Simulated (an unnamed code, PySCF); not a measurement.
Reaction R1 + R2 → P1, each structure at its B3LYP-D3(BJ)/def2-SVP stationary point, reached from a drawn start (curvature not checked).
R1: C2H2 (SMILES C#C), charge 0, multiplicity 1.
R2: C6H5 (SMILES [c]1ccccc1), charge 0, multiplicity 2.
P1, C8H7 (SMILES [CH]=Cc1ccccc1) (charge 0, multiplicity 2):
```xyz
15

C     -2.9533    -0.6808     0.6913
C     -2.1495     0.1704     0.0800
C     -0.6726     0.1170    -0.0154
C      0.0056     1.1279    -0.7179
C      1.3972     1.1138    -0.8309
C      2.1373     0.0863    -0.2420
C      1.4740    -0.9270     0.4606
C      0.0857    -0.9126     0.5732
H     -2.9041    -1.6013     1.2719
H     -2.6065     1.0332    -0.4283
H     -0.5702     1.9341    -1.1803
H      1.9051     1.9094    -1.3815
H      3.2262     0.0725    -0.3287
H      2.0461    -1.7346     0.9240
H     -0.4210    -1.7084     1.1238
```

```tsv
level	reaction energy (eV)	cost
HF/cc-pVDZ	-1.921	-
HF/cc-pVTZ	-1.802	-
HF/cc-pVQZ	-1.791	-
SVWN5/def2-TZVPP	-2.407	×0.6
PBE-D3(BJ)/def2-TZVPP	-2.048	×1
PBE-D4/def2-TZVPP	-2.055	×1
BLYP/def2-TZVPP	-1.593	×1
BLYP-D4/def2-TZVPP	-1.829	×1
r2SCAN/def2-TZVPP	-2.006	×2
r2SCAN-D3(BJ)/def2-TZVPP	-2.044	×2
r2SCAN-D4/def2-TZVPP	-2.042	×2
B3LYP/def2-TZVPP	-1.747	×2
PBE0-D3(BJ)/def2-TZVPP	-2.140	×2
wB97M-V/def2-TZVPP	-1.893	×4
MP2/cc-pVDZ	-1.566	-
MP2/cc-pVTZ	-1.472	×2
SCS-MP2/cc-pVDZ	-1.466	-
SCS-MP2/cc-pVQZ	-1.337	-
CCSD(T)/cc-pVDZ	-1.861	×20
MP2/CBS(cc-pVTZ, cc-pVQZ) + ΔCCSD(T)/cc-pVDZ	-1.752	×20
```

P less R. No zero-point or thermal terms; singlets are restricted closed shells; open shells are unrestricted. One arrangement of each flexible species, with no search for the lowest.

Correlated levels freeze the cores. CBS(a, b) extrapolates the correlation energy as X⁻³ and adds the Hartree–Fock energy of set b.

Doubts at one or more of the structures used: a spin-contaminated determinant (HF/cc-pVDZ, HF/cc-pVTZ, HF/cc-pVQZ, MP2/cc-pVDZ, MP2/cc-pVTZ, SCS-MP2/cc-pVDZ, SCS-MP2/cc-pVQZ, CCSD(T)/cc-pVDZ, MP2/CBS(cc-pVTZ, cc-pVQZ) + ΔCCSD(T)/cc-pVDZ).

Run with the unnamed code (Gaussian basis) for Hartree–Fock, density functionals and correlated methods; PySCF for the D3/D4 terms. Each number belongs to the level named beside it.

Costs are rough ratios of core time to PBE/def2-TZVPP (about 27 s over the structures, on one shared machine); a dash marks a level with no comparable run of its own.

The unnamed code is a program for electronic structure.
